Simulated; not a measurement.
In4+, 45 electrons, occupied as [Kr] 4d9 (the NIST ground configuration). Method: Dirac Kohn-Sham, PBE, spin-unpolarised, spherical densities, finite nucleus; open shells fill j = l - 1/2 first; Fermi nuclear charge, rms radius 4.6156 fm; computed with a radial shooting solver on a logarithmic mesh with Libxc functionals.

Normalised radial functions P(r) = r R(r) (large component), r in bohr:

| r | 3d3/2 | 4p3/2 |
|---|---|---|
| 0.004274 | 0.0004 | 0.0102 |
| 0.005566 | 0.0008 | 0.0166 |
| 0.007247 | 0.0015 | 0.0268 |
| 0.009362 | 0.0030 | 0.0421 |
| 0.01219 | 0.0061 | 0.0660 |
| 0.01575 | 0.0119 | 0.0999 |
| 0.0205 | 0.0237 | 0.1490 |
| 0.0267 | 0.0463 | 0.2140 |
| 0.03449 | 0.0868 | 0.2897 |
| 0.04491 | 0.1610 | 0.3695 |
| 0.05801 | 0.2819 | 0.4250 |
| 0.07554 | 0.4775 | 0.4201 |
| 0.09836 | 0.7580 | 0.3056 |
| 0.1271 | 1.0988 | 0.0657 |
| 0.1654 | 1.4629 | -0.2762 |
| 0.2137 | 1.7249 | -0.5720 |
| 0.2783 | 1.7768 | -0.6433 |
| 0.3624 | 1.5425 | -0.3344 |
| 0.4681 | 1.1052 | 0.2655 |
| 0.6095 | 0.6141 | 0.8965 |
| 0.7873 | 0.2611 | 1.1922 |
| 1.025 | 0.0750 | 1.0540 |
| 1.335 | 0.0137 | 0.6605 |
| 1.724 | 0.0015 | 0.3018 |
| 2.245 | 0.0001 | 0.0914 |
| 2.9 | 0.0000 | 0.0181 |
| 3.777 | 0.0000 | 0.0018 |

3d3/2: eigenvalue -486.12 eV, 0 radial nodes, <r> = 0.322 bohr, 90 % of the charge inside 0.509 bohr. 4p3/2: eigenvalue -123.82 eV, 2 radial nodes at r = 0.134, 0.422 bohr, <r> = 0.921 bohr, 90 % of the charge inside 1.35 bohr.

Run time: the run behind this took 0.1 s of wall time on one thread (processor not recorded).
